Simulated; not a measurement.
Results of a calculation; reference values are marked as such.
S XI, 6 electrons, occupied as [He] 2s1 2p3 (not the ground configuration). Level of theory: scalar-relativistic Kohn-Sham, LDA (Slater exchange, Perdew-Wang correlation), spin-polarised, spherical densities, finite nucleus; open shells are filled with parallel spins first; Fermi nuclear charge, rms radius 3.2611 fm (a radial shooting solver on a logarithmic mesh with Libxc functionals).

Radial electron density D(r) = 4 pi r^2 rho(r):

```
   r/bohr * D(r) (the largest magnitude, 17.8, reaches the edge; | marks zero)
 0.005097 | *
 0.005656 |  *
 0.006225 |  *
 0.006853 |   *
 0.007543 |    *
  0.00837 |     *
 0.009213 |      *
  0.01014 |       *
  0.01116 |        *
  0.01239 |          *
  0.01363 |           *
  0.01501 |             *
  0.01652 |                *
  0.01833 |                  *
  0.02018 |                     *
  0.02221 |                        *
  0.02445 |                           *
  0.02713 |                               *
  0.02986 |                                  *
  0.03287 |                                      *
  0.03618 |                                         *
  0.04015 |                                             *
   0.0442 |                                                *
  0.04865 |                                                  *
  0.05355 |                                                    *
  0.05942 |                                                      *
  0.06541 |                                                      *
    0.072 |                                                     *
  0.07925 |                                                    *
  0.08794 |                                                  *
   0.0968 |                                              *
   0.1066 |                                           *
   0.1173 |                                       *
   0.1301 |                                   *
   0.1433 |                                *
   0.1577 |                             *
   0.1736 |                            *
   0.1926 |                           *
    0.212 |                           *
   0.2334 |                            *
   0.2569 |                             *
    0.285 |                              *
   0.3138 |                              *
   0.3454 |                              *
   0.3802 |                            *
   0.4218 |                         *
   0.4643 |                     *
   0.5111 |                 *
   0.5626 |            *
   0.6243 |        *
   0.6872 |     *
   0.7564 |   *
   0.8327 | *
   0.9239 |*
    1.017 *
    1.119 *
    1.232 *
    1.367 *
    1.505 *
```

D(r) has 2 maxima, at r = 0.0649, 0.306 bohr, and minima at 0.196 bohr, inside which lie 2.32 electrons.

Cost: the run behind this took 0.04 s on one thread (processor not recorded).
